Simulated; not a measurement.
Computed with an electronic-structure code on PBE0-D4/def2-TZVP structures; ΔE is electronic, products minus reactants. CCSD(T)/CBS adds triple-zeta CCSD(T) − MP2 to the extrapolated MP2 energy (def2 sets, frozen cores). This one scheme is used for every species. DFT in def2-TZVPP. Each species was taken in one conformer, which may not be the lowest.

Consider the silylene formation by 1,1-elimination: `B[SiH2][SiH](C)F` → `B[SiH2]F` + `C[SiH]`.

```
         level  ΔE (kJ/mol)
       r2SCANh        271.1
MP2/def2-TZVPP        255.8
```

**Question.** What does CCSD(T)/CBS give? (Estimate.)

**Answer.** Computed: +248.5 kJ/mol. The listed levels differ from it by 22.6, 7.3 kJ/mol.

**Question.** What do rigid-rotor, harmonic-oscillator terms from PBE0-D4/def2-TZVP frequencies (298.15 K, 1 bar) make of the CCSD(T)/CBS value? (Best estimate.)

**Answer.** The calculation gave: ΔZPE = -12.3 kJ/mol, ΔH = +237.9 kJ/mol, ΔS = 158 J/(mol·K), ΔG = +190.9 kJ/mol. Modes under 50 cm⁻¹ make the entropy rough.

Largest T1 diagnostic among the species: 0.013.

From PBE to PBE0 (25 % exact exchange), in def2-TZVPP and without D4, ΔE moves by +5.5 kJ/mol. Leaving LDA and LC-ωPBE aside and taking each functional with its dispersion term where it has one, the values, not all of them listed here, spread over 36.1 kJ/mol, from BLYP-D4 to r2SCAN-D4. LDA lies +33.1 kJ/mol from PBE without D4.

CCSD(T)/CBS has its own doubt, a few kJ/mol and more with outer-core shells, so smaller differences from it don't rank the levels.

Wall times of runs on species here (6 to 13 atoms): BLYP-D4/def2-TZVPP single point (3 runs), 0.9 to 2.3 s each; r2SCAN-D4/def2-TZVPP single point (3 runs), 1.6 to 4.3 s each; PBE0-D4/def2-TZVP relaxation (3 runs), 6.5 s to 1.9 min each; PBE0-D4/def2-TZVP vibrational analysis (3 runs), 24 s to 2.6 min each. They ran on 2 to 4 threads of AMD EPYC 7B13 or Intel Xeon Platinum 8488C (where recorded). Some hosts were shared, so the times are rough. The program was a development build.
